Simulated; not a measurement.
All-electron atom: At IV in [Hg] 6p1 7f1 (not the ground configuration). All-electron calculation, Dirac Kohn-Sham, PBE, spin-unpolarised, spherical densities, point nucleus; open shells fill j = l - 1/2 first. Program: a radial shooting solver on a logarithmic mesh with Libxc functionals.

Normalised radial functions P(r) = r R(r) (large component), r in bohr:

r            6p1/2    6p3/2
0.0005901   0.0037   0.0003
0.0008324   0.0051   0.0006
0.001174    0.0070   0.0011
0.001656    0.0099   0.0020
0.002336    0.0142   0.0038
0.003269    0.0206   0.0070
0.004611    0.0303   0.0126
0.006505    0.0447   0.0223
0.009176    0.0651   0.0381
0.01294     0.0917   0.0617
0.01826     0.1207   0.0926
0.02575     0.1403   0.1231
0.03633     0.1270   0.1334
0.05124     0.0534   0.0917
0.0717     -0.0757  -0.0172
0.1011     -0.1889  -0.1515
0.1427     -0.1379  -0.1698
0.2013      0.1114   0.0273
0.2839      0.2809   0.2535
0.4004      0.0466   0.1429
0.5648     -0.3646  -0.2611
0.7968     -0.3326  -0.3916
1.124       0.2465   0.0533
1.573       0.7604   0.6251
2.218       0.7537   0.7772
3.129       0.3770   0.4651
4.414       0.0891   0.1333
6.226       0.0078   0.0148
8.783       0.0002   0.0005
12.39       0.0000   0.0000
17.48       0.0000   0.0000
24.65       0.0000   0.0000

6p1/2: eigenvalue -41.503 eV, 4 radial nodes at r = 0.0596, 0.176, 0.416, 0.990 bohr, <r> = 2.05 bohr, 90 % of the charge inside 2.93 bohr. 6p3/2 (empty): eigenvalue -36.926 eV, 4 radial nodes at r = 0.0687, 0.194, 0.456, 1.09 bohr, <r> = 2.25 bohr, 90 % of the charge inside 3.21 bohr.

The run behind this took 0.2 s on one thread (processor not recorded).
